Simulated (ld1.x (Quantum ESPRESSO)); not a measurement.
## Pseudopotential generation for iron: PAW, LDA (PZ), scalar-relativistic.

The input file (ld1.x (Quantum ESPRESSO) 7.5):

```
&input
   title='Fe', zed=26., rel=1, dft='PZ', iswitch=3,
   config='[Ar] 3d6 4s0 4p0',
   nld=3, rlderiv=1.85, eminld=-8.0, emaxld=5.0, deld=0.04
 /
 &inputp
   pseudotype=3, lpaw=.true., tm=.true., lloc=-1, rcloc=1.50,
   nlcc=.true., rcore=1.15,
   which_augfun='BESSEL', rmatch_augfun=0.95,
   file_pseudopw='Fe.UPF', file_wfcaegen='ae.wfc', file_wfcncgen='nc.wfc', file_beta='beta', file_chi='chi', file_wfcusgen='us.wfc'
 /
6
4S  1  0   0.00   0.00  1.60  1.70  0.0
4S  1  0   0.00  -0.70  1.60  1.70  0.0
3P  2  1   6.00   0.00  1.45  1.70  0.0
4P  3  1   0.00   0.00  1.45  1.70  0.0
3D  3  2   6.00   0.00  1.10  1.40  0.0
3D  3  2   0.00   2.55  1.10  1.40  0.0
 &test
   configts(1)='3p6 3d6 4s0 4p0'
 /
```

Command:

```bash
ld1.x < Fe.in > Fe.out
```

The program printed (shortened: banner, matrices, multipoles, cross overlaps and the repeated all-electron block are left out):

```
Program LD1 v.7.5
     --------------------------- All-electron run ----------------------------

     Fe
     scalar relativistic calculation

     atomic number is 26.00
     dft =PZ   lsd =0 sic =0 latt =0  beta=0.20 tr2=1.0E-14
     Exchange-correlation= PZ
                           (   1   1   0   0   0   0   0)
     mesh =1191 r(mesh) = 101.18024 a.u. xmin = -7.00 dx = 0.01250
     1 Ry =  13.60569312 eV, c = 137.03599908

     n l     nl                  e(Ry)          e(Ha)          e(eV)
     1 0     1S 1( 2.00)      -514.6398      -257.3199     -7002.0317
     2 0     2S 1( 2.00)       -61.4572       -30.7286      -836.1684
     2 1     2P 1( 6.00)       -52.6478       -26.3239      -716.3100
     3 0     3S 1( 2.00)        -8.2355        -4.1177      -112.0494
     3 1     3P 1( 6.00)        -5.7680        -2.8840       -78.4775
     3 2     3D 1( 6.00)        -1.9133        -0.9567       -26.0323
     4 0     4S 1( 0.00)        -1.4968        -0.7484       -20.3646
     4 1     4P 1( 0.00)        -1.0527        -0.5263       -14.3227

     final scf error:  1.6E-15 reached in  25 iterations

     Etot =   -2538.498203 Ry,   -1269.249101 Ha,  -34538.027538 eV

     Ekin =    2567.742896 Ry,    1283.871448 Ha,   34935.921855 eV
     Encl =   -6042.668437 Ry,   -3021.334219 Ha,  -82214.692398 eV
     Eh   =    1042.087005 Ry,     521.043502 Ha,   14178.315994 eV
     Exc  =    -105.659666 Ry,     -52.829833 Ha,   -1437.572988 eV

     normalization and overlap integrals

     s(1S/1S) =  1.000000  <r> =   0.0586  <r2> =    0.0046  r(max) =   0.0385
     s(2S/2S) =  1.000000  <r> =   0.2675  <r2> =    0.0845  r(max) =   0.2241
     s(2P/2P) =  1.000000  <r> =   0.2358  <r2> =    0.0683  r(max) =   0.1790
     s(3S/3S) =  1.000000  <r> =   0.8129  <r2> =    0.7635  r(max) =   0.6990
     s(3P/3P) =  1.000000  <r> =   0.8589  <r2> =    0.8708  r(max) =   0.7167
     s(3D/3D) =  1.000000  <r> =   1.0797  <r2> =    1.5123  r(max) =   0.7078
     s(4S/4S) =  1.000000  <r> =   2.4720  <r2> =    6.9273  r(max) =   2.1531
     s(4P/4P) =  1.000000  <r> =   2.9428  <r2> =    9.8705  r(max) =   2.5330

     ------------------------ End of All-electron run ------------------------

     --------------------- Generating PAW atomic setup --------------------

      Generating local potential from pseudized AE potential:
      Matching radius rcloc =   1.5000

      Local pseudo, rcloc= 1.517 Estimated cut-off energy=    10.15 Ry

      Computing core charge for nlcc:

       r > 1.15 : true rho core
       r < 1.15 : rho core = a sin(br)/r    a=   1.99  b=   2.30

      Integrated core pseudo-charge :   1.32
      Wfc-us  4S rcutus= 1.719  Estimated cut-off energy=    40.21 Ry
      Wfc-us  4S rcutus= 1.719  Estimated cut-off energy=    14.33 Ry
      Wfc-us  3P rcutus= 1.719  Estimated cut-off energy=    29.38 Ry
      Wfc-us  4P rcutus= 1.719  Estimated cut-off energy=    56.17 Ry
      Wfc-us  3D rcutus= 1.408  Estimated cut-off energy=    58.37 Ry
      Wfc-us  3D rcutus= 1.408  Estimated cut-off energy=   108.58 Ry

     Required augmentation: BESSEL   radius:    0.950000
     Suggested rho cutoff for augmentation: 108.77 Ry

     Estimated PAW energy = -258.092993 Ryd

     ------------------- End of pseudopotential generation -------------------

     Computing logarithmic derivative in   1.84167

       Warning: n=1, l=0 expected 0 nodes, found 1
       Setting wfc to zero for this iteration
       (This warning will only be printed once per wavefunction)

       Zero norm: self consistency problem; state:  3 (l=  0, j=0.0)
     Computing logarithmic derivative in   1.84167
     Computing the partial wave expansion
     R is outside the sphere for l=    0 j= 0.00
     R is outside the sphere for l=    0 j= 0.00
     R is outside the sphere for l=    1 j= 0.00
     R is outside the sphere for l=    1 j= 0.00
     R is outside the sphere for l=    2 j= 0.00
     R is outside the sphere for l=    2 j= 0.00

     ---------------------- Testing the pseudopotential ----------------------

     Fe
     scalar relativistic calculation

     atomic number is 26.00   valence charge is 14.00
     dft = SLA  PZ   NOGX NOGC   lsd =0 sic =0 latt =0  beta=0.20 tr2=1.0E-14
     mesh =1191 r(mesh) = 101.18024 xmin = -7.00 dx = 0.01250

     n l     nl             e AE (Ry)        e PS (Ry)    De AE-PS (Ry)
     2 1     3P   1( 6.00)       -5.76799       -5.76800        0.00001
     3 2     3D   1( 6.00)       -1.91334       -1.91335        0.00001
     1 0     4S   1( 0.00)       -1.49677       -1.49677        0.00000
     3 1     4P   1( 0.00)       -1.05270       -1.05269       -0.00000

     eps = 5.9E-17  iter =  4

     Etot =   -2538.498203 Ry,   -1269.249101 Ha,  -34538.027538 eV
     Etotps =  -258.093010 Ry,    -129.046505 Ha,   -3511.534295 eV

     Ekin =     226.435038 Ry,     113.217519 Ha,    3080.805638 eV
     Encl =    -515.892824 Ry,    -257.946412 Ha,   -7019.079445 eV
     Ehrt =     137.024432 Ry,      68.512216 Ha,    1864.312373 eV
     Ecxc =    -105.659656 Ry,     -52.829828 Ha,   -1437.572861 eV
     (Ecc =      -1.149967 Ry,      -0.574983 Ha,     -15.646095 eV)

     ---------------------- End of pseudopotential test ----------------------
```

The ghost test of this file was not conclusive. Its overlap operator is not positive definite in a basis up to 400 Ry (lowest eigenvalue s -0.35), so the file is unfit for use: the generalised eigenproblem breaks down once the basis is large enough, and its test numbers describe a broken file.

Generation and configuration tests took about 2.1 s on one core of a shared server CPU.

Transferability test of the new file with ld1.x, input:

```
&input
   title='Fe', zed=26., rel=1, dft='PZ', iswitch=2,
   config='[Ar] 3d6 4s0 4p0'
 /
 &test
   file_pseudo='Fe.UPF', nconf=10,
   configts(1)='3p6 3d6 4s0 4p0',
   configts(2)='3p6 3d6 4s2 4p0',
   configts(3)='3p6 3d6 4s1 4p0',
   configts(4)='3p6 3d5 4s0 4p0',
   configts(5)='3p6 3d6 4s0 4p2',
   configts(6)='3p6 3d7 4s0 4p0',
   configts(7)='3p6 3d6 4s1 4p1',
   configts(8)='3p6 3d6 4s0 4p1',
   configts(9)='3p6 3d6 4s0 4p0', lsdts(9)=1,
   configts(10)='3p6 3d6 4s2 4p0', lsdts(10)=1
 /
```

```bash
ld1.x < Fe.test.in > Fe.test.out
```

Pseudopotential blocks of its output, shortened (energy terms left out; the distinct warnings before each block abridged to one line each):

```
     Warning: n=1, l=0 expected 0 nodes, found 1
     ---------------------- Testing the pseudopotential ----------------------

     n l     nl             e AE (Ry)        e PS (Ry)    De AE-PS (Ry)
     2 1     3P   1( 6.00)       -5.76799       -5.76800        0.00001
     3 2     3D   1( 6.00)       -1.91334       -1.91335        0.00001
     1 0     4S   1( 0.00)       -1.49677       -1.49677        0.00000
     3 1     4P   1( 0.00)       -1.05270       -1.05269       -0.00000

     eps = 5.9E-17  iter =  4

     Etot =   -2538.498203 Ry,   -1269.249101 Ha,  -34538.027538 eV
     Etotps =  -258.093010 Ry,    -129.046505 Ha,   -3511.534295 eV

     ---------------------- End of pseudopotential test ----------------------

          BEWARE! Errors in PS-KS equations
     Warning: n=2, l=1 expected 0 nodes, found 1
     Warning: n=3, l=1 expected 1 nodes, found 2
     Warning: n=3, l=2 expected 0 nodes, found 1
     ---------------------- Testing the pseudopotential ----------------------

     n l     nl             e AE (Ry)        e PS (Ry)    De AE-PS (Ry)
     2 1     3P   1( 6.00)       -4.40452       -6.01406        1.60953  !
     3 2     3D   1( 6.00)       -0.56965       -1.04841        0.47876  !
     1 0     4S   1( 2.00)       -0.40342       -0.40342        0.00000
     3 1     4P   1( 0.00)       -0.10550       -0.10550        0.00000

     eps = 2.4E-15  iter = 29

     Etot =   -2540.370445 Ry,   -1270.185223 Ha,  -34563.500698 eV
     Etotps =  -122.398380 Ry,     -61.199190 Ha,   -1665.314802 eV
     dEtot_ae =      -1.872243 Ry
     dEtot_ps =     135.694630 Ry,   Delta E=    -137.566873 Ry

     ---------------------- End of pseudopotential test ----------------------

          BEWARE! Errors in PS-KS equations
     ---------------------- Testing the pseudopotential ----------------------

     n l     nl             e AE (Ry)        e PS (Ry)    De AE-PS (Ry)
     2 1     3P   1( 6.00)       -5.03768       -5.30592        0.26824  !
     3 2     3D   1( 6.00)       -1.19594       -0.52720       -0.66873  !
     1 0     4S   1( 1.00)       -0.92859       -0.92859        0.00000
     3 1     4P   1( 0.00)       -0.55469       -0.55469        0.00000

     eps = 2.6E-15  iter = 31

     Etot =   -2539.710356 Ry,   -1269.855178 Ha,  -34554.519721 eV
     Etotps =  -115.144043 Ry,     -57.572022 Ha,   -1566.614517 eV
     dEtot_ae =      -1.212153 Ry
     dEtot_ps =     142.948967 Ry,   Delta E=    -144.161120 Ry

     ---------------------- End of pseudopotential test ----------------------

          BEWARE! Errors in PS-KS equations
     ---------------------- Testing the pseudopotential ----------------------

     n l     nl             e AE (Ry)        e PS (Ry)    De AE-PS (Ry)
     2 1     3P   1( 6.00)       -7.12183       -7.12183        0.00000
     3 2     3D   1( 5.00)       -3.19807       -3.31331        0.11524  !
     1 0     4S   1( 0.00)       -2.30301       -2.30301        0.00000
     3 1     4P   1( 0.00)       -1.76774       -1.76774        0.00000

     eps = 1.3E-21  iter =  4

     Etot =   -2535.960388 Ry,   -1267.980194 Ha,  -34503.498805 eV
     Etotps =  -138.514260 Ry,     -69.257130 Ha,   -1884.582519 eV
     dEtot_ae =       2.537815 Ry
     dEtot_ps =     119.578750 Ry,   Delta E=    -117.040935 Ry

     ---------------------- End of pseudopotential test ----------------------

          ---------------------- Testing the pseudopotential ----------------------

     n l     nl             e AE (Ry)        e PS (Ry)    De AE-PS (Ry)
     2 1     3P   1( 6.00)       -4.64161       -4.64016       -0.00144
     3 2     3D   1( 6.00)       -0.79775       -0.79691       -0.00084
     1 0     4S   1( 0.00)       -0.54615       -0.54615        0.00000
     3 1     4P   1( 2.00)       -0.21134       -0.21137        0.00003

     eps = 5.5E-15  iter = 16

     Etot =   -2539.737380 Ry,   -1269.868690 Ha,  -34554.887410 eV
     Etotps =  -259.332495 Ry,    -129.666248 Ha,   -3528.398349 eV
     dEtot_ae =      -1.239178 Ry
     dEtot_ps =      -1.239485 Ry,   Delta E=       0.000307 Ry

     ---------------------- End of pseudopotential test ----------------------

          ---------------------- Testing the pseudopotential ----------------------

     n l     nl             e AE (Ry)        e PS (Ry)    De AE-PS (Ry)
     2 1     3P   1( 6.00)       -4.65524       -4.65359       -0.00165
     3 2     3D   1( 7.00)       -0.86763       -0.86660       -0.00103
     1 0     4S   1( 0.00)       -0.81037       -0.81037        0.00000
     3 1     4P   1( 0.00)       -0.46767       -0.46856        0.00088

     eps = 5.9E-15  iter = 20

     Etot =   -2539.866303 Ry,   -1269.933151 Ha,  -34556.641492 eV
     Etotps =  -259.460285 Ry,    -129.730143 Ha,   -3530.137017 eV
     dEtot_ae =      -1.368100 Ry
     dEtot_ps =      -1.367275 Ry,   Delta E=      -0.000825 Ry

     ---------------------- End of pseudopotential test ----------------------
```

The test run then stopped with an error in new_paw_hamiltonian: “negative rho”.
